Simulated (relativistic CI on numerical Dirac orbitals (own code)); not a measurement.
One change at a time: Mc⁵⁶⁺

Base calculation: Dirac-Coulomb-Breit CI, orbitals from a KLI potential per configuration, model QED, unscaled Slater integrals.

Configuration list (outside the closed core [Ar] 3d10): 4s²4p⁶4d¹⁰4f¹³, 4s²4p⁶4d⁹4f¹⁴, 4s²4p⁶4d¹⁰4f¹²5s, 4s²4p⁶4d¹⁰4f¹¹5s², 4s²4p⁵4d¹⁰4f¹⁴, 4s²4p⁶4d¹⁰4f¹²5p, 4s²4p⁶4d¹⁰4f¹¹5s5p, 4s²4p⁶4d⁹4f¹³5s, 4s²4p⁶4d⁹4f¹²5s², 4s²4p⁶4d¹⁰4f¹²5d, 4s²4p⁶4d⁸4f¹⁴5s, 4s²4p⁶4d¹⁰4f¹¹5s5d, 4s4p⁶4d¹⁰4f¹⁴, 4s²4p⁶4d⁹4f¹³5p, 4s²4p⁶4d¹⁰4f¹²5f, 4s²4p⁶4d⁸4f¹⁴5p. Levels of other configurations are missing.

Variants: (1) P86 correlation estimate; (2) QED terms removed. Shifts of the energy above 4s²4p⁶4d¹⁰4f¹³ ²F°7/2, in eV, for the lowest level and the first level of each name with at least 55 % of one term (blank where a level changes its place among those of its configuration and J or its character, or is not in the variant):

```csv
Level,Base,Δ(1),Δ(2)
4s²4p⁶4d¹⁰4f¹³ ²F°7/2,0.000,0.000,0.000
4s²4p⁶4d¹⁰4f¹³ ²F°5/2,44.247,0.000,-0.140
4s²4p⁶4d¹⁰4f¹²5s ⁴H13/2,453.116,+1.527,-3.068
4s²4p⁶4d¹⁰4f¹²5s ²H11/2,455.553,+1.527,-3.068
4s²4p⁶4d¹⁰4f¹²5s ⁴F9/2,455.739,+1.527,-3.067
4s²4p⁶4d¹⁰4f¹²5s ⁴H11/2,497.314,+1.527,-3.209
4s²4p⁶4d¹⁰4f¹²5s ⁴H9/2,497.371,+1.527,-3.209
4s²4p⁶4d¹⁰4f¹²5s ⁴F7/2,499.757,+1.527,-3.209
4s²4p⁶4d¹⁰4f¹²5s ⁴F5/2,501.391,+1.527,-3.208
4s²4p⁶4d¹⁰4f¹²5s ²I13/2,510.116,+1.527,-3.207
4s²4p⁶4d¹⁰4f¹²5s ²I11/2,510.351,+1.527,-3.207
4s²4p⁶4d¹⁰4f¹²5s ⁴P3/2,513.674,+1.527,-3.208
4s²4p⁶4d¹⁰4f¹²5s ²P1/2,515.333,+1.527,-3.208
4s²4p⁶4d¹⁰4f¹²5s ⁴H7/2,542.413,+1.527,-3.350
4s²4p⁶4d⁹4f¹⁴ ²D5/2,554.780,+0.120,+0.234
4s²4p⁶4d¹⁰4f¹²5p ²P°1/2,599.981,+1.825,-0.997
4s²4p⁶4d¹⁰4f¹²5p ²K°13/2,630.692,+1.825,-1.133
4s²4p⁶4d¹⁰4f¹²5p ²H°11/2,631.641,+1.825,-1.135
4s²4p⁶4d⁹4f¹⁴ ²D3/2,703.066,+0.119,-0.008
4s²4p⁶4d¹⁰4f¹²5p ⁴I°15/2,921.407,+1.825,-0.903
4s²4p⁶4d¹⁰4f¹¹5s² ⁴I°15/2,923.584,+2.889,-6.163
4s²4p⁶4d¹⁰4f¹²5p ⁴H°13/2,925.517,+1.824,-0.917
```

At this charge energies of transitions that change n are usually good to better than 1 %, and those within a shell (Δn = 0) to a few per cent.

Ionisation energy from the two ground configurations alone: base 3450.91 eV; P86 correlation estimate 3453.37 eV.

LS names give the leading component of a level, which can be under half, so a name can repeat, a term be missing and a line seem to break the LS rules.

Time and hardware: 3 timed runs behind this needed 1.8 to 2.1 s of wall time each, on one thread (processor not recorded).
